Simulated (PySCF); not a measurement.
Isomers of C5H6O2S2, one conformer each; single-point electronic energies without zero-point terms and without any empirical dispersion term.

Computed with PySCF at wB97X-D/pcSseg-2, non-relativistic, each on one gas-phase PBE0-D3(BJ)/def2-TZVP geometry that isn't relaxed in the solvent. The solvent is an IEF-PCM continuum (Bondi radii, 1.10 Å for H, scaled by 1.2). Specific hydrogen bonds and non-electrostatic terms are outside this model.

```csv
isomer,"relative energy, gas (kJ/mol)",dipole (D)
`CS(=O)(=O)C1=CSC=C1`,0.0,4.84
`O=S(C)(c1cccs1)=O`,6.9,5.12
```

Question: How do the relative energies look in chloroform (ε = 4.711)?

Answer: 
```tsv
isomer	relative energy, solvent (kJ/mol)	E(solvent) − E(gas) (kJ/mol)	dipole in solvent (D)
`CS(=O)(=O)C1=CSC=C1`	0.0	-32.9	5.88
`O=S(C)(c1cccs1)=O`	7.7	-32.1	6.25
```

The order is unchanged. Conformers: `[CH3:1][S:2](=[O:3])(=[O:4])[c:5]1[cH:6][cH:7][s:8][cH:9]1` with C1–S2–C5–C6 -84°; `[CH3:1][S:2](=[O:3])(=[O:4])[c:5]1[cH:6][cH:7][cH:8][s:9]1` with C1–S2–C5–C6 93°. `CS(=O)(=O)C1=CSC=C1` gains most from the continuum, while `O=S(C)(c1cccs1)=O` has the largest gas-phase dipole. The gains span 0.8 kJ/mol, the gas-phase energies 6.9 kJ/mol.

Run times: 4 timed runs behind this (wB97X-D/pcSseg-2 NMR shielding; inputs of 15 atoms) took 2.9 to 4.3 min of wall time each, on 2 threads of AMD EPYC 7R43 or Intel Xeon at 2.5 GHz. The hosts were shared, so the times are rough.
